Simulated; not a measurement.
Reaction (formal exchange of groups at a B–C bond): `NCB(O)Cl` + `C=COCCC` → `C=COB(O)Cl` + `CCCCN`

Computed with an electronic-structure code on PBE0-D4/def2-TZVP structures; ΔE is electronic, products minus reactants. CCSD(T)/CBS is the MP2 limit (def2-TZVPP, def2-QZVPP) plus CCSD(T) − MP2 in def2-TZVPP, frozen cores. Functionals use def2-TZVPP. B3LYP here is the variant with VWN-RPA as its local correlation; programs differ in this. Each species was taken in one conformer, which may not be the lowest.

| level | ΔE (kJ/mol) | difference from CCSD(T)/CBS |
| --- | --- | --- |
| PBE-D4 | -138.2 | 12.5 |
| r2SCAN-D4 | -145.2 | 5.5 |
| PBE0-D4 | -144.2 | 6.5 |
| B3LYP-D4 | -147.4 | 3.3 |
| ωB97X-V | -144.7 | 6.0 |
| ωB97M-V | -147.6 | 3.1 |
| B2PLYP | -148.9 | 1.8 |
| PBE | -137.2 | 13.5 |
| r2SCAN | -144.8 | 5.9 |
| PBE0 | -143.3 | 7.4 |
| B3LYP | -145.9 | 4.8 |
| HF/def2-TZVPP | -157.6 | -6.9 |
| MP2/def2-TZVPP | -154.1 | -3.4 |
| SCS-MP2/def2-TZVPP | -153.7 | -3.0 |
| CCSD/def2-TZVPP | -153.1 | -2.4 |
| CCSD(T)/def2-TZVPP | -151.2 | -0.5 |
| HF/def2-QZVPP | -157.6 | -6.9 |
| MP2/def2-QZVPP | -153.8 | -3.1 |
| SCS-MP2/def2-QZVPP | -153.5 | -2.8 |
| HF/CBS(def2) | -157.6 | -6.9 |
| MP2/CBS(def2) | -153.6 | -2.9 |
| CCSD/CBS(def2) | -152.6 | -1.9 |
| CCSD(T)/CBS | -150.7 | 0 |

Largest T1 diagnostic among the species: 0.012.

From PBE to PBE0 (25 % exact exchange), in def2-TZVPP and without D4, ΔE moves by −6.1 kJ/mol. In def2-TZVPP, CCSD(T) changes the Hartree–Fock value by +6.5 kJ/mol (the triples alone add +1.9 kJ/mol) and MP2 changes it by +3.6 kJ/mol.

CCSD(T)/CBS has its own doubt, a few kJ/mol and more with outer-core shells, so smaller differences from it don't rank the levels.

Wall-clock times of runs on species here (10 to 16 atoms): PBE-D4/def2-TZVPP single point (4 runs), 1.8 to 10 s each on 2 to 4 threads, plus one NVIDIA H100 GPU for one of the runs; PBE0-D4/def2-TZVP vibrational analysis, 2.2 min on 4 threads. They ran on various AMD EPYC, Arm Neoverse and Intel Xeon processors (where recorded). Some hosts and some GPUs were shared, so the times are rough. The program was a development build.
